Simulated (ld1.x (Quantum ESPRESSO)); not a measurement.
**At, TM: configuration errors across variants**

```
Element                 : astatine (At)
Generator               : ld1.x (Quantum ESPRESSO) 7.5
Type                    : norm-conserving Troullier–Martins (Kleinman–Bylander form)
Functional              : LDA (PZ)
Relativity              : scalar-relativistic
Frozen core             : [Kr] 4d10 4f14 5s2
Valence charge          : 23
Reference configuration : 5p6 5d10 6s1.75 6p5.25
Partial waves           : 6s (bound): rc 1.85 bohr; 5p (bound): rc 1.40 bohr; 5d (bound): rc 1.50 bohr
Local potential         : the d channel
Core correction         : none
```

Occupied shells without a wave of their own: 6p. They enter only through the test configuration that unscreens the potential.

All-electron excitation energies from the reference (eV): (1) 5p6 5d10 6s2 6p5 -3.213; (2) 5p6 5d10 6s2 6p4 7.480; (3) 5p6 5d10 6s2 6p3 26.441; (4) 5p6 5d9 6s2 6p6 31.487; (5) 5p6 5d10 6s1 6p5 21.120; (6) 5p6 5d10 6s1 6p6 9.769; (7) 5p6 5d10 6s2 6p5.3 -4.943; (8) 5p6 5d10 6s1.75 6p5.25 spin -0.111; (9) 5p6 5d10 6s2 6p5 spin -3.323.

Spin tests fill each open shell by Hund’s rule, majority spin first.

On the changes marked as counting shells twice: ld1.x takes every shell without a wave as core, so the model core holds the marked electrons as well and exchange and correlation see them twice. This cancels in the reference configuration, but the file is broken for other ones, and its errors say nothing about a proper core correction.

3 further variants failed, have other tests or another functional or relativity, and are left out.

A true bound ghost makes a file unfit for plane-wave use even where its test errors are small: the radial tests pick states by their node count and pass the ghost by.

Errors AE − PS in meV (a dash: test not solved or not reliable):

```tsv
change	(1)	(2)	(3)	(4)	(5)	(6)	(7)	(8)	(9)	bound ghosts
base	+4.7	+20	+39	-46	-1.9	-21	+0.6	+0.7	+5.6	s
wave 6s (bound): rc 1.85 bohr becomes 6s (bound): rc 1.50 bohr	+4.9	+21	+39	-40	0.0	-18	+0.9	+0.8	+5.8	s
core correction a·sin(br)/r model core inside 1.22 bohr (6p counted twice)	+4.0	-76	-339	-75	-66	-25	-5.4	-26	-23	s
```

(1) Give the same row for: wave 5p (bound): rc 1.40 bohr becomes 5p (bound): rc 0.98 bohr.

Results:

(1) +66, +396, +861, -314, +100, -216, -7.9, -0.1, +66; bound ghosts: s.

Timing: 4 timed runs behind this needed 4.3 to 7.7 s of wall time each, on one thread (processor not recorded).
